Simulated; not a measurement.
Values are calculated unless marked as measured or tabulated.
All-electron atom: U6+ in [Rn]. Code: a radial shooting solver on a logarithmic mesh with Libxc functionals. Model: scalar-relativistic Kohn-Sham, LB94 model potential, spin-polarised, spherical densities, finite nucleus; Fermi nuclear charge, rms radius 5.8571 fm.

Normalised radial functions P(r) = r R(r), r in bohr:

```
   r/bohr * 6s (the largest magnitude, 1.03, reaches the edge; | marks zero)
0.0008425                             | *
 0.001308                             | *
 0.002015                             |  *
 0.003129                             |  *
 0.004819                             |   *
 0.007423                             |  *
  0.01153                             | *
  0.01775                            *|
  0.02735                        *    |
  0.04246                        *    |
  0.06541                             |*
   0.1016                             |       *
   0.1564                             |*
    0.241                  *          |
   0.3741                             |  *
   0.5763                             |              *
   0.8877                  *          |
    1.378  *                          |
    2.123                 *           |
    3.297                            *|
    5.078                             *
```

6s: eigenvalue -122.83 eV, 5 radial nodes at r = 0.0154, 0.0632, 0.162, 0.357, 0.771 bohr, <r> = 1.38 bohr, 90 % of the charge inside 1.95 bohr.

The calculation behind this took 0.33 s (wall time) on one thread (processor not recorded).
